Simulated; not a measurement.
# Ligand exchange: C2HCl5 + HCl → C2H2Cl4 + Cl2

Species: C2HCl5 (pentachloroethane) `ClC(Cl)C(Cl)(Cl)Cl`, singlet; HCl (hydrogen chloride), singlet; C2H2Cl4 (1,1,1,2-tetrachloroethane) `ClCC(Cl)(Cl)Cl`, singlet; Cl2 (chlorine), singlet. The partners trade Cl for H: C–Cl and Cl–H bonds give way to C–H and Cl–Cl.

Shapes, held fixed at every level: PBE0-D4/def2-TZVP. Programs: an electronic-structure code. The zero-point and thermal change to 298 K, harmonic and unscaled (PBE0-D4/def2-TZVP), is +8.6 kJ/mol.

Question: Estimate ΔH(298 K) of this reaction.

Answer: The highest level, CCSD(T)/CBS estimate, gives ΔH(298 K) = +96.4 kJ/mol; the levels span +85.5 to +115.6. The column of differences is taken from that level and isn't an error. No measured value is set beside it here. The CBS estimate extrapolates MP2 from def2-TZVPP and def2-QZVPP and adds CCSD(T) − MP2 in the triple-zeta set, cores frozen.

| level | kind | ΔH(298 K) (kJ/mol) | less CCSD(T)/CBS estimate |
| --- | --- | --- | --- |
| B3LYP-D4/def2-TZVPP | global hybrid | +85.5 | -10.9 |
| PBE0-D4/def2-TZVPP | global hybrid | +91.7 | -4.7 |
| wB97M-V/def2-TZVPP | range-separated hybrid | +93.6 | -2.8 |
| MP2/def2-TZVPP | perturbation theory | +115.0 | +18.6 |
| CCSD(T)/def2-SVP | coupled cluster or CI | +115.6 | +19.2 |
| CCSD/def2-TZVPP | coupled cluster or CI | +96.9 | +0.5 |
| CCSD(T)/CBS estimate | coupled cluster or CI | +96.4 | 0.0 |

Cost: 24 of the runs behind this (inputs of 2 to 8 atoms) took 0.1 s to 4 min of wall time each (median 4.6 s), on 2 to 4 threads of AMD EPYC 7R13 or Arm Neoverse V1 (where recorded), plus one NVIDIA H100 GPU for 6 of the runs. Some hosts and some GPUs were shared, so the times are rough. The program was a development build.
